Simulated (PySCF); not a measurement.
How methods differ on the ionisation energy of Bh⁹⁰⁺

Bh⁹⁰⁺ [Ne] 3s2 3p5 (2P) → Bh⁹¹⁺ [Ne] 3s2 3p4 (3P), as a difference of total energies. All numbers are calculated (PySCF 2.14, the spin-free X2C one-electron Hamiltonian (Gaussian nucleus), in an uncontracted even-tempered set (16 s from 36 bohr⁻², ratio 2.5; 13 p from 47 bohr⁻², ratio 2.5; 4 d from 180 bohr⁻², ratio 2.7; 4 f from 280 bohr⁻², ratio 2.7)). Correlated levels: outer shells: 1s2 frozen; virtual orbitals above 40 to 60 times the deepest correlated orbital energy dropped. The calculations carry no spin-orbit coupling.

| method | ionisation energy (eV) |
| --- | --- |
| UHF | 14728.9 |
| MP2 (outer shells) | 14730.5 |
| SCS-MP2 (outer shells) | 14730.4 |
| CCSD (outer shells) | 14730.5 |
| CCSD(T) (outer shells) | 14730.5 |

Spin-orbit coupling is strong in these open shells (close to jj coupling). The scalar numbers leave it out and a first-order estimate fails, so it can dominate the gap to the real levels.

Breit and QED terms and the two-electron picture change are absent.

For comparison: 14100 ± 300 eV (theoretical estimate listed by NIST; NIST Atomic Spectra Database, ionization energies).
